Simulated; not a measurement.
Results of a calculation; reference values are marked as such.
Species: Fr. Configuration: [Rn] 5f1 (not the ground configuration). Level of theory: scalar-relativistic Kohn-Sham, PBEsol, spin-polarised, spherical densities, finite nucleus; open shells are filled with parallel spins first (spin-orbit coupling, left out, can overturn this in heavy ions); Fermi nuclear charge, rms radius 5.6951 fm (a radial shooting solver on a logarithmic mesh with Libxc functionals).

Unscreened Slater integrals over Kohn-Sham orbitals (cm^-1). They are taken over the spin-up orbitals.

F0(5f,5f): 11861
F2(5f,5f): 7037.6
F4(5f,5f): 4846.5
F6(5f,5f): 3645.0
F0(5f,6p): 14390
F2(5f,6p): 525.03
G2(5f,6p): 42.024
G4(5f,6p): 26.887
F0(5f,6s): 14395
G3(5f,6s): 19.953
F0(5f,5d): 14400
F2(5f,5d): 126.36
F4(5f,5d): 11.926
G1(5f,5d): 14.827
G3(5f,5d): 8.7327
G5(5f,5d): 6.0802
F0(6p,6p): 88598
F2(6p,6p): 48127
F0(6p,6s): 97868
G1(6p,6s): 60304
F0(6p,5d): 109160
F2(6p,5d): 34712
G1(6p,5d): 11254
G3(6p,5d): 10230
F0(6s,6s): 112210
F0(6s,5d): 132790
G2(6s,5d): 24502
F0(5d,5d): 191030
F2(5d,5d): 100990
F4(5d,5d): 68283

Derived for the open shells (J is the average intra-shell exchange parameter used in DFT+U). 5f: F4/F2 = 0.689, F6/F2 = 0.518, J = (286 F2 + 195 F4 + 250 F6)/6435 = 601.3 cm^-1.

Cost: the run behind this took 0.47 s of wall time on one thread (processor not recorded).
